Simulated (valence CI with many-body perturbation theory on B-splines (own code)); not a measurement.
## Pa IX: electric-dipole lines

Calculated by configuration interaction combined with many-body perturbation theory (CI+MBPT): five valence electrons over a frozen Dirac-Fock core [Xe] 4f14 5d10, a basis of 7 s, 7 p, 7 d, 7 f, 4 g, 2 h functions for each j, with the one-electron correlation potential Σ1, the two-electron term Σ2, the three-electron term Σ3, Breit, model QED; selected CI, second order for the rest, scaled by the run's own slope (own B-spline code, finite nucleus).

No measured spectrum was set against this ion. As an estimate, levels hold to about 250 cm⁻¹ or 0.2 % of their energy and the worst to 1 %, as in measured heavy ions of charge 2 to 7; those with d or f electrons hold less well. Among the levels kept, up to 1800 cm⁻¹ of a level comes from second order outside the variational space, and about a tenth of that is noise between levels of different J, which matters for small intervals.

Lines 101 to 150 of 521 in falling wavelength, among levels below 430170 cm⁻¹, chosen from the strongest by gf and those to the six lowest levels. Wavelengths and rates use the calculated energies, so an error of 400 cm⁻¹ moves a line at 681.7 Å by 0.27 % and its rate by three times that or more. Electric multipoles are in the length gauge, E1 and E2 with the static RPA response of the core. Weak lines are less certain than strong ones. Lines between different terms over intervals too small for the method are left out, as are lines whose strength nearly cancels. Where a level lies close to another of its J and parity, the split of strength between their lines is uncertain. The highest levels of a list are the least certain.

Levels are named by their leading jj configuration (3d3/2^4 stands for four electrons in 3d with j = 3/2), which in mixed levels can hold well under half, so a name can repeat and another be missing. Letters in brackets count levels of one name in rising energy.

| λ vac (Å) | Upper | Lower | A (s⁻¹) | log gf | Branch % |
| --- | --- | --- | --- | --- | --- |
| 681.7 | (5f5/2 5f7/2 6s 6p1/2^2) J=9/2 [a] | (5f5/2 5f7/2 6s^2 6p1/2) J=9/2 [a] | 1.60e+08 | -0.95 | 1.9 |
| 681.4 | (5f7/2 6s 6p1/2^2 6p3/2) J=7/2 [a] | (5f7/2 6s^2 6p1/2 6p3/2) J=7/2 [b] | 2.49e+08 | -0.86 | 12.7 |
| 680.1 | (5f5/2 5f7/2 6s 6p1/2^2) J=9/2 [a] | (5f5/2 5f7/2 6s^2 6p1/2) J=7/2 [a] | 2.04e+08 | -0.85 | 2.4 |
| 677.5 | (5f7/2 6s 6p1/2^2 6p3/2) J=11/2 | (5f7/2 6s^2 6p1/2 6p3/2) J=9/2 [a] | 2.94e+08 | -0.62 | 40.0 |
| 675.1 | (5f5/2 5f7/2 6s 6p1/2^2) J=9/2 [a] | (5f5/2 5f7/2 6s^2 6p1/2) J=11/2 [a] | 4.52e+08 | -0.51 | 5.3 |
| 675.1 | (6s^2 6p1/2 6p3/2 6d5/2) J=7/2 [b] | (5f7/2 6s^2 6p1/2 6p3/2) J=9/2 [b] | 4.54e+08 | -0.60 | 1.9 |
| 674.6 | (6s^2 6p1/2^2 6d5/2) J=5/2 | (5f7/2 6s^2 6p1/2^2) J=7/2 | 1.07e+09 | -0.36 | 5.6 |
| 674.3 | (5f7/2 6s 6p1/2 6p3/2^2) J=3/2 [c] | (5f5/2^2 6s^2 6p1/2) J=5/2 | 6.66e+08 | -0.74 | 3.8 |
| 673.0 | (5f7/2 6s 6p1/2^2 6p3/2) J=9/2 [a] | (5f7/2 6s^2 6p1/2 6p3/2) J=9/2 [b] | 3.01e+08 | -0.69 | 26.0 |
| 672.0 | (5f5/2 6s 6p1/2^2 6p3/2) J=5/2 [a] | (5f5/2 6s^2 6p1/2 6p3/2) J=5/2 [a] | 3.70e+08 | -0.82 | 15.3 |
| 669.9 | (6s^2 6p1/2 6p3/2 6d5/2) J=7/2 [b] | (5f5/2 6s^2 6p1/2 6p3/2) J=7/2 [b] | 2.42e+08 | -0.89 | 1.0 |
| 669.8 | (5f5/2 6s^2 6p1/2 6d3/2) J=7/2 [b] | (5f5/2^2 6s^2 6p1/2) J=9/2 | 2.88e+08 | -0.81 | 0.7 |
| 669.3 | (5f7/2^2 6s 6p1/2^2) J=13/2 [b] | (5f7/2^2 6s^2 6p1/2) J=11/2 | 1.80e+08 | -0.77 | 1.7 |
| 668.6 | (6s 6p1/2^2 6p3/2^2) J=5/2 | (6s^2 6p1/2 6p3/2^2) J=3/2 | 2.86e+08 | -0.94 | 16.1 |
| 668.1 | (6s^2 6p1/2 6p3/2 6d3/2) J=5/2 [b] | (5f7/2 6s^2 6p1/2 6p3/2) J=7/2 [a] | 4.48e+08 | -0.75 | 0.8 |
| 668.0 | (5f5/2 6s 6p1/2 6p3/2^2) J=9/2 [c] | (5f5/2 5f7/2 6s^2 6p1/2) J=11/2 [a] | 3.87e+08 | -0.59 | 2.1 |
| 667.8 | (5f7/2 6s 6p1/2^2 6p3/2) J=9/2 [a] | (5f5/2 6s^2 6p1/2 6p3/2) J=7/2 [b] | 4.39e+08 | -0.53 | 37.9 |
| 666.9 | (5f7/2^2 6s 6p1/2^2) J=13/2 [b] | (5f5/2 5f7/2 6s^2 6p1/2) J=13/2 [a] | 6.21e+08 | -0.24 | 5.8 |
| 665.8 | (6s^2 6p1/2 6p3/2 6d5/2) J=9/2 | (5f5/2 6s^2 6p1/2 6p3/2) J=9/2 | 3.94e+08 | -0.58 | 20.6 |
| 663.0 | (5f5/2 6s 6p1/2^2 6p3/2) J=7/2 [a] | (5f5/2 6s^2 6p1/2 6p3/2) J=5/2 [a] | 2.26e+08 | -0.92 | 12.2 |
| 661.5 | (6s^2 6p1/2 6p3/2 6d5/2) J=5/2 [a] | (5f5/2 6s^2 6p1/2 6p3/2) J=7/2 [b] | 5.04e+08 | -0.70 | 1.5 |
| 660.5 | (5f5/2 6s 6p1/2^2 6p3/2) J=3/2 [a] | (5f5/2 6s^2 6p1/2 6p3/2) J=5/2 [a] | 5.06e+08 | -0.88 | 17.9 |
| 659.7 | (5f5/2 5f7/2 6s 6p1/2^2) J=5/2 | (5f5/2 5f7/2 6s^2 6p1/2) J=7/2 [b] | 3.41e+08 | -0.87 | 1.8 |
| 658.8 | (6s^2 6p1/2 6p3/2 6d5/2) J=3/2 [c] | (5f7/2 6s^2 6p1/2 6p3/2) J=5/2 [b] | 1.25e+09 | -0.49 | 4.7 |
| 658.7 | (5f7/2 6s 6p1/2^2 6p3/2) J=7/2 [a] | (5f7/2 6s^2 6p1/2 6p3/2) J=5/2 [a] | 4.00e+08 | -0.68 | 20.4 |
| 657.8 | (5f5/2 6s 6p1/2^2 6p3/2) J=5/2 [b] | (5f5/2 6s^2 6p1/2 6p3/2) J=7/2 [a] | 3.22e+08 | -0.90 | 4.3 |
| 656.2 | (5f5/2 6s 6p1/2^2 6p3/2) J=7/2 [a] | (5f5/2 6s^2 6p1/2 6p3/2) J=7/2 [a] | 5.49e+08 | -0.55 | 29.6 |
| 653.4 | (5f5/2 6s^2 6p1/2 6d5/2) J=5/2 [b] | (5f5/2 6s^2 6p3/2^2) J=5/2 [a] | 3.47e+08 | -0.87 | 1.1 |
| 648.6 | (5f7/2^2 6s 6p1/2^2) J=13/2 [a] | (5f7/2 6s^2 6p3/2^2) J=11/2 | 1.65e+08 | -0.84 | 2.4 |
| 646.1 | (6s^2 6p3/2^2 6d3/2) J=7/2 | (5f5/2^2 6s^2 6p1/2) J=9/2 | 3.67e+08 | -0.74 | 1.1 |
| 642.8 | (5f7/2 6s^2 6p1/2 6d5/2) J=11/2 | (5f5/2 5f7/2 6s^2 6p1/2) J=11/2 [a] | 1.89e+08 | -0.85 | 0.8 |
| 641.8 | (6s^2 6p1/2 6p3/2 6d5/2) J=5/2 [a] | (5f7/2 6s^2 6p1/2 6p3/2) J=7/2 [b] | 4.71e+08 | -0.76 | 1.4 |
| 641.2 | (5f7/2 6s 6p1/2^2 6p3/2) J=7/2 [a] | (5f7/2 6s^2 6p1/2 6p3/2) J=7/2 [a] | 2.19e+08 | -0.97 | 11.2 |
| 639.6 | (6s^2 6p1/2 6p3/2 6d5/2) J=5/2 [b] | (5f5/2 6s^2 6p1/2 6p3/2) J=7/2 [b] | 5.77e+08 | -0.67 | 1.6 |
| 639.4 | (5f5/2 5f7/2 6s 6p1/2^2) J=9/2 [b] | (5f5/2 5f7/2 6s^2 6p1/2) J=9/2 [a] | 2.04e+08 | -0.90 | 1.6 |
| 636.9 | (5f7/2 6s 6p1/2^2 6p3/2) J=5/2 [a] | (5f7/2 6s^2 6p1/2 6p3/2) J=7/2 [a] | 3.37e+08 | -0.91 | 3.0 |
| 636.8 | (5f5/2 6s^2 6p1/2 6d5/2) J=7/2 | (5f5/2^2 6s^2 6p1/2) J=9/2 | 4.00e+08 | -0.71 | 1.7 |
| 635.4 | (5f5/2 6s 6p1/2^2 6p3/2) J=7/2 [b] | (5f7/2 6s^2 6p1/2 6p3/2) J=9/2 [b] | 7.75e+08 | -0.43 | 4.8 |
| 633.7 | (5f5/2 5f7/2 6s 6p1/2^2) J=9/2 [b] | (5f5/2 5f7/2 6s^2 6p1/2) J=11/2 [a] | 3.87e+08 | -0.63 | 3.1 |
| 632.3 | (6s 6p1/2^2 6p3/2^2) J=1/2 | (6s^2 6p1/2 6p3/2^2) J=1/2 | 9.26e+08 | -0.95 | 16.3 |
| 629.8 | (6s^2 6p1/2^2 7p1/2) J=1/2 | (6s^2 6p1/2^2 6d3/2) J=3/2 | 6.13e+09 | -0.14 | 88.8 |
| 622.4 | (5f7/2^2 6s^2 6p3/2) J=1/2 | (6s^2 6p1/2^2 6d3/2) J=3/2 | 2.00e+09 | -0.63 | 88.3 |
| 614.8 | (5f7/2 6s 6p1/2^2 6p3/2) J=7/2 [b] | (5f7/2 6s^2 6p1/2 6p3/2) J=9/2 [b] | 9.79e+08 | -0.35 | 11.3 |
| 611.6 | (6s^2 6p1/2 6p3/2 6d5/2) J=7/2 [b] | (5f5/2 6s^2 6p1/2 6p3/2) J=9/2 | 4.73e+08 | -0.67 | 2.0 |
| 610.4 | (5f7/2 6s 6p1/2^2 6p3/2) J=5/2 [b] | (5f7/2 6s^2 6p1/2 6p3/2) J=5/2 [b] | 7.51e+08 | -0.60 | 5.4 |
| 608.6 | (5f5/2 5f7/2 6s 6p1/2^2) J=9/2 [b] | (5f7/2 6s^2 6p3/2^2) J=9/2 | 2.58e+08 | -0.84 | 2.1 |
| 608.3 | (6s^2 6p1/2^2 6d5/2) J=5/2 | (6s^2 6p1/2 6p3/2^2) J=5/2 | 2.39e+08 | -1.10 | 1.3 |
| 602.9 | (5f7/2 6s 6p1/2^2 6p3/2) J=5/2 [a] | (5f5/2 6s^2 6p1/2 6p3/2) J=7/2 [a] | 8.44e+08 | -0.56 | 7.5 |
| 601.8 | (6s^2 6p1/2^2 7p3/2) J=3/2 | (6s^2 6p1/2^2 6d5/2) J=5/2 | 4.59e+09 | 0.00 | 37.9 |
| 598.1 | (6s 6p1/2^2 6p3/2^2) J=3/2 | (5f5/2 6s^2 6p1/2^2) J=5/2 | 3.07e+08 | -1.18 | 2.0 |

(1) How does gf follow from A for the line at 681.4 Å?

Answers

(1) gf = 1.4992 × (2J+1)_upper × A / σ², with σ = 146753 cm⁻¹ and 2J+1 = 8: gf = 0.139.

Run time: the calculation behind this needed 20 min of wall time on one thread of Intel Xeon 6975P-C (Granite Rapids). The host was shared with other jobs.
